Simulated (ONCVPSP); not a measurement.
# Building the ONCV potential for plutonium (LDA (Perdew-Wang 92), non-relativistic).

| Quantity | Value |
| --- | --- |
| Element | Pu |
| Generator | ONCVPSP 4.0.1 |
| Type | optimised norm-conserving Vanderbilt (ONCV) |
| Functional | LDA (Perdew-Wang 92) |
| Relativity | non-relativistic |
| Frozen core | [Xe] 4f14 5d10 |
| Valence charge | 16 |
| Reference configuration | 5f6 6s2 6p6 6d0.5 7s1.5 |
| Partial waves | 6s+7s: rc 2.40 bohr, ncon 3, nbas 7, qcut 5.9 1/bohr, 2 projectors; 6p: rc 2.75 bohr, ncon 4, nbas 7, qcut 5.2 1/bohr, 2 projectors, debl 1.2 Ha; 6d: rc 4.00 bohr, ncon 3, nbas 8, qcut 3.7 1/bohr, 2 projectors, debl 2.8 Ha; 5f: rc 1.35 bohr, ncon 5, nbas 9, qcut 11.6 1/bohr, 2 projectors, debl 3.2 Ha |
| Local potential | polynomial inside 0.95 bohr (lpopt 5, dvloc0 2 Ha) |
| Core correction | none |

All-electron outer shells of the reference configuration (LDA (PZ), non-relativistic, ld1.x):

```csv
shell,level (eV),outermost node (bohr),outermost maximum (bohr)
5d,-109.85,0.42,0.76
6s,-34.26,0.86,1.50
6p,-20.27,0.90,1.66
5f,-7.47,0.41,0.95
7s,-3.04,1.99,4.13
6d,-2.31,1.03,2.36
```

(1) Does the generator finish with these settings?

Answers

(1) No. ONCVPSP 4.0.1 stopped with "ERROR pspot: first pseudo wave function has node, program will stop": the optimised pseudo-wave of the first projector has a node, so the radial equation cannot be inverted for a potential. It happened in the s channel.

Time and hardware: the ONCVPSP run behind this lasted 0.4 s of wall time on one thread (processor not recorded).
